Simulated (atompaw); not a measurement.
# thorium PAW (atompaw): all-electron and pseudo phase curves

```json
{"Element": "thorium (Th)", "Generator": "atompaw 4.2.0.5", "Type": "PAW", "Functional": "PBEsol", "Relativity": "scalar-relativistic", "Frozen core": "[Xe] 4f14 5d10", "Valence charge": "12", "Reference configuration": "5f0 6s2 6p6 6d2 7s1.75 7p0.25", "Partial waves": "6s (bound); 7s (bound); 6p (bound); 7p (bound); 6d (bound); 6d channel at 0.1 Ry; 5f (bound, empty); 5f channel at 0.35 Ry", "Local potential": "troulliermartins scheme with l = 4 at 0 Ry, radius 2.50 bohr", "Core correction": "smooth core density matched at 2.15 bohr", "Augmentation charge": "besselshape compensation charge, radius 2.80 bohr; PAW radius 3.00 bohr; waves and projectors: bloechl"}
```

The phase is arctan(r·u′/u) with u = r·R(r), unwrapped; energies in Ry, scanned from -5 to 5 Ry. A pole is an energy at which the radial function vanishes at the test radius. The pseudo phase is shifted by a multiple of π to meet the all-electron one at the reference energy, and phase errors are pseudo minus all-electron; the curves can meet again beyond the range given. Levels narrower than the energy grid can be missing from the lists of poles.

Question: For each channel, where are the poles, and over which energies does the pseudopotential scatter like the atom?

Answer:

| channel | radius (bohr) | reference energy (Ry) | poles, all-electron | poles, pseudo | unbroken range about the reference energy with phases within 0.05 rad | phase error 1 Ry above the reference energy (rad) |
| --- | --- | --- | --- | --- | --- | --- |
| s | 3.02 | -0.34 | -3.33, 2.61 | -3.33, 0.69, 3.20 | below 0.1 | -0.360 |
| p | 3.02 | -0.10 | -1.46, 4.38 | -1.46, 2.93 | below 1.0 | -0.020 |
| d | 3.02 | -0.25 | 0.84 | 0.86 | below 2.2 | +0.004 |
| f | 3.02 | -0.31 | -0.16, 3.94 | -0.16, 4.20 | the whole range | +0.000 |

Phases in the f channel:

```
E (Ry)  all-electron  pseudo
 -5.00         1.427   1.427
 -4.76         1.423   1.423
 -4.52         1.420   1.420
 -4.28         1.416   1.416
 -4.04         1.411   1.412
 -3.80         1.407   1.407
 -3.56         1.401   1.402
 -3.32         1.396   1.396
 -3.08         1.389   1.390
 -2.84         1.382   1.383
 -2.60         1.374   1.375
 -2.36         1.365   1.365
 -2.12         1.354   1.354
 -1.88         1.341   1.341
 -1.64         1.325   1.325
 -1.40         1.304   1.304
 -1.16         1.274   1.274
 -0.92         1.224   1.225
 -0.68         1.116   1.116
 -0.44         0.465   0.466
 -0.20        -1.510  -1.510
  0.04        -1.725  -1.725
  0.28        -1.815  -1.815
  0.52        -1.889  -1.889
  0.76        -1.973  -1.973
  1.00        -2.092  -2.091
  1.24        -2.290  -2.286
  1.48        -2.668  -2.651
  1.72        -3.317  -3.279
  1.96        -3.909  -3.871
  2.20        -4.227  -4.199
  2.44        -4.395  -4.372
  2.68        -4.496  -4.476
  2.92        -4.563  -4.544
  3.16        -4.611  -4.592
  3.40        -4.649  -4.630
  3.64        -4.680  -4.659
  3.88        -4.706  -4.684
  4.12        -4.730  -4.705
  4.36        -4.753  -4.725
  4.60        -4.775  -4.743
  4.84        -4.798  -4.760
```

Timing: the atompaw run behind this took 10 s of wall time on one thread (processor not recorded).
